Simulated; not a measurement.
The radon ion Rn3+, configuration [Hg] 6p3 (the NIST ground configuration). Calculated with a radial shooting solver on a logarithmic mesh with Libxc functionals: scalar-relativistic Kohn-Sham, PBEsol, spin-unpolarised, spherical densities, finite nucleus; Fermi nuclear charge, rms radius 5.6915 fm.

Normalised radial functions P(r) = r R(r), r in bohr:

r	5s
0.002981	0.2161
0.00404	0.2419
0.005432	0.2561
0.007303	0.2495
0.009818	0.2096
0.0132	0.1237
0.01789	-0.0175
0.02405	-0.1902
0.03234	-0.3440
0.04348	-0.3850
0.05845	-0.2177
0.07859	0.1526
0.1065	0.5113
0.1432	0.4551
0.1925	-0.1357
0.2589	-0.7432
0.348	-0.5646
0.4679	0.4304
0.6341	1.2972
0.8526	1.2478
1.146	0.6551
1.541	0.1937
2.072	0.0300
2.786	0.0021
3.775	0.0000
5.076	0.0000
6.824	0.0000

5s: eigenvalue -232.83 eV, 4 radial nodes at r = 0.0173, 0.0704, 0.182, 0.418 bohr, <r> = 0.769 bohr, 90 % of the charge inside 1.09 bohr.

Time and hardware: the run behind this needed 0.15 s of wall time on one thread (processor not recorded).
